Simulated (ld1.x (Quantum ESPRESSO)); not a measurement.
Building the RRKJ potential for At (Z = 85) (PBEsol, scalar-relativistic).

ld1.x (Quantum ESPRESSO) 7.5 was run on this input:

```
&input
   title='At', zed=85., rel=1, dft='PBESOL', iswitch=3,
   config='[Xe] 4f14 5d10 6s2 6p5',
   nld=3, rlderiv=2.25, eminld=-5.0, emaxld=5.0, deld=0.02
 /
 &inputp
   pseudotype=2, tm=.false., rho0=0.005, lloc=-2, rcloc=1.30,
   nlcc=.true., new_core_ps=.true., rcore=1.30,
   file_pseudopw='At.UPF', file_wfcaegen='ae.wfc', file_wfcncgen='nc.wfc', file_beta='beta', file_chi='chi'
 /
3
6S  1  0   2.00   0.00  1.50  1.50  0.0
6P  2  1   5.00   0.00  2.05  2.05  0.0
5D  3  2  10.00   0.00  1.30  1.30  0.0
 &test
   configts(1)='5d10 6s2 6p5'
 /
```

Command:

```bash
ld1.x < At.in > At.out
```

Output (shortened: banner, matrices, multipoles, cross overlaps and the repeated all-electron block are left out):

```
[... start of the log left out ...]
     s(3D/3D) =  1.000000  <r> =   0.1528  <r2> =    0.0273  r(max) =   0.1249
     s(5S/5S) =  1.000000  <r> =   0.7883  <r2> =    0.6953  r(max) =   0.7370
     s(5P/5P) =  1.000000  <r> =   0.8950  <r2> =    0.9012  r(max) =   0.8145
     s(4D/4D) =  1.000000  <r> =   0.4065  <r2> =    0.1905  r(max) =   0.3706
     s(4F/4F) =  1.000000  <r> =   0.4178  <r2> =    0.2072  r(max) =   0.3270
     s(5D/5D) =  1.000000  <r> =   1.1231  <r2> =    1.4490  r(max) =   0.9703
     s(6S/6S) =  1.000000  <r> =   1.9516  <r2> =    4.2950  r(max) =   1.7029
     s(6P/6P) =  1.000000  <r> =   2.6279  <r2> =    7.9396  r(max) =   2.1594

     ------------------------ End of All-electron run ------------------------

     --------------------- Generating NC pseudopotential ---------------------

      Generating local potential from pseudized AE potential:
      Matching radius rcloc =   1.3000
      Enforcing V''(0)=0 (lloc=-2)

      Local pseudo, rcloc= 1.293 Estimated cut-off energy=    19.05 Ry

      Computing core charge for nlcc:

       r > 1.31 : true rho core
      Core charge pseudized with two Bessel functions
      Integrated core pseudo-charge :  12.45
     Message from routine compute phi:
     negative determinant

      ld=   0.573201 f2ae  2.725026 faenor  0.233829
           0        1286        1285   100.21809323022492

 %%%%%%%%%%%%%%%%%%%%%%%%%%%%%%%%%%%%%%%%%%%%%%%%%%%%%%%%%%%%%%%%%%%%%%%%%%%%%%
     Error in routine compute_chi (1):
     n is too large
 %%%%%%%%%%%%%%%%%%%%%%%%%%%%%%%%%%%%%%%%%%%%%%%%%%%%%%%%%%%%%%%%%%%%%%%%%%%%%%

     stopping ...
```

The run stopped because the Bessel-function wave could not be built (negative determinant in compute_phi), and the routine for χ then failed on it.

The run took about 0.14 s on one core of a shared server CPU.
